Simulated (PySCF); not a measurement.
# Correlation energy of Sb⁺ (antimony, charge +1)

[Kr] 4d10 5s1 5p3, high-spin 5S determinant (an excited configuration). All numbers are calculated (PySCF 2.14, the non-relativistic Hamiltonian (point nucleus), in dyall-av2z (22s16p12d, 130 functions)). Frozen: [Kr] 4d10; 4 electrons correlated; the 62 highest virtual orbitals of each spin left out.

| level | correlation energy (mhartree) |
| --- | --- |
| CCSD | -18.18 |
| (T) | -0.09 |
| CCSD(T) | -18.27 |

Diagnostics: T1 = 0.0017, D1 = 0.0036, largest double amplitude 0.039.

Task: Is a single reference adequate?

Result: Yes, within this model without spin-orbit coupling: T1 lies below 0.03 and no double amplitude reaches 0.07.
